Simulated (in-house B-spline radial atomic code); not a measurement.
# Hs3+: [Xe] 4f14 5d10 5f14 6s2 (6p1/2)2 (6p3/2)3 6d5 7s1 (with a hole in an inner shell)

Computed with an all-electron radial atomic-structure program (B-spline basis): Dirac-Kohn-Sham LDA VWN5, spherical fractional occupations, Fermi nucleus of rms radius 5.96664 fm.

Screening seen three ways: the hydrogenic charge with the same mean radius, Z_r = [3n² - l(l+1)]/(2<r>), the one with the same energy, Z_e = n√(-2ε), and Slater's rules. Values are occupation-weighted means over j. An effective charge above Z reflects the relativistic contraction of the inner shells.

```csv
shell,electrons,ε (eV),<r> (bohr),Z_r,Z_e,Slater
1s,2,-173390,0.01053,142.47,112.89,107.70
2s,2,-34634,0.04322,138.84,100.91,103.85
2p,6,-27814,0.04233,118.12,90.43,103.85
3s,2,-9201.5,0.1139,118.48,78.02,96.75
3p,6,-7336,0.1207,103.55,69.66,96.75
3d,10,-5685.1,0.1133,92.70,61.32,86.85
4s,2,-2590.6,0.2448,98.04,55.19,80.25
4p,6,-1974.7,0.2685,85.67,48.19,80.25
4d,10,-1371.7,0.2811,74.70,40.16,68.85
4f,14,-860.7,0.2686,67.02,31.81,57.45
5s,2,-667.99,0.4879,76.86,35.03,50.35
5p,6,-461.41,0.5541,65.87,29.12,50.35
5d,10,-251.23,0.6382,54.06,21.49,36.85
6s,2,-138.09,1.024,52.75,19.11,18.70
6p,5,-86.494,1.243,42.65,15.13,18.70
5f,14,-76.678,0.8008,39.34,11.87,25.45
6d,5,-35.4,1.787,28.55,9.68,7.60
7s,1,-34.295,2.354,31.22,11.11,5.80
```

The least bound orbital is 7s1/2 at -34.3 eV, and it is also the most diffuse (<r> = 2.354 bohr). The part-filled 6p shell lies below the filled 5f shell in orbital energy.

For the 1s electron the small component carries 18.7 % of the norm, the zero-frequency Breit interaction raises the level by 914.4 eV, self-energy by 702 eV, and vacuum polarisation lowers it by 229.4 eV.

Time and hardware: the calculation behind this took 2.4 s (wall time) on one thread (processor not recorded).
